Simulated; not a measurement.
The numbers below are computed, except where a source is named.
Species: the americium ion Am63+. Configuration: [Ar] 3d10 4s2 4p2. Level of theory: Dirac Kohn-Sham, PBE, spin-unpolarised, spherical densities, finite nucleus; open shells fill j = l - 1/2 first; Fermi nuclear charge, rms radius 5.9048 fm (a radial shooting solver on a logarithmic mesh with Libxc functionals).

Normalised radial functions P(r) = r R(r) (large component), r in bohr:

r,3d3/2,4s1/2,4p1/2
0.0006734,0.0002,0.2876,0.0513
0.0007532,0.0002,0.3091,0.0566
0.0008493,0.0003,0.3334,0.0629
0.0009576,0.0003,0.3590,0.0700
0.00108,0.0004,0.3859,0.0779
0.001217,0.0005,0.4139,0.0869
0.001362,0.0007,0.4408,0.0962
0.001535,0.0009,0.4705,0.1075
0.001731,0.0012,0.5005,0.1203
0.001952,0.0015,0.5307,0.1348
0.0022,0.0020,0.5603,0.1513
0.002481,0.0026,0.5889,0.1700
0.002775,0.0033,0.6138,0.1897
0.003129,0.0043,0.6378,0.2137
0.003528,0.0057,0.6579,0.2409
0.003977,0.0074,0.6726,0.2717
0.004485,0.0098,0.6806,0.3066
0.005016,0.0127,0.6803,0.3432
0.005656,0.0169,0.6698,0.3869
0.006377,0.0223,0.6469,0.4357
0.00719,0.0296,0.6092,0.4896
0.008106,0.0392,0.5547,0.5485
0.009067,0.0509,0.4869,0.6078
0.01022,0.0673,0.3946,0.6750
0.01153,0.0889,0.2811,0.7448
0.013,0.1171,0.1465,0.8150
0.01465,0.1538,-0.0078,0.8826
0.01639,0.1975,-0.1664,0.9397
0.01848,0.2571,-0.3468,0.9896
0.02083,0.3327,-0.5296,1.0215
0.02349,0.4275,-0.7036,1.0277
0.02649,0.5449,-0.8542,0.9996
0.02986,0.6881,-0.9647,0.9285
0.0334,0.8472,-1.0154,0.8161
0.03766,1.0462,-0.9968,0.6406
0.04246,1.2741,-0.8881,0.4059
0.04788,1.5275,-0.6812,0.1157
0.05398,1.7991,-0.3782,-0.2180
0.06038,2.0587,-0.0233,-0.5494
0.06808,2.3281,0.4030,-0.8954
0.07676,2.5683,0.8281,-1.1906
0.08654,2.7559,1.1881,-1.3872
0.09758,2.8670,1.4130,-1.4372
0.1091,2.8835,1.4448,-1.3182
0.1231,2.7952,1.2483,-0.9963
0.1387,2.5959,0.8079,-0.4860
0.1564,2.2980,0.1656,0.1637
0.1764,1.9281,-0.5880,0.8684
0.1973,1.5506,-1.2810,1.4812
0.2224,1.1506,-1.8856,1.9873
0.2508,0.7919,-2.2412,2.2560
0.2828,0.5006,-2.2958,2.2529
0.3188,0.2875,-2.0716,2.0054
0.3595,0.1481,-1.6571,1.5953
0.4021,0.0715,-1.2057,1.1612
0.4533,0.0287,-0.7582,0.7343
0.5111,0.0099,-0.4157,0.4067
0.5763,0.0028,-0.1961,0.1947
0.6498,0.0007,-0.0784,0.0793
0.7268,0.0001,-0.0283,0.0292
0.8195,0.0000,-0.0078,0.0083
0.9239,0.0000,-0.0017,0.0019

3d3/2: eigenvalue -7747.5 eV, 0 radial nodes, <r> = 0.126 bohr, 90 % of the charge inside 0.195 bohr. 4s1/2: eigenvalue -4771.4 eV, 3 radial nodes at r = 0.0146, 0.0608, 0.161 bohr, <r> = 0.273 bohr, 90 % of the charge inside 0.388 bohr. 4p1/2: eigenvalue -4617.9 eV, 2 radial nodes at r = 0.0500, 0.152 bohr, <r> = 0.268 bohr, 90 % of the charge inside 0.384 bohr.

Time and hardware: the calculation behind this took 0.08 s (wall time) on one thread (processor not recorded).
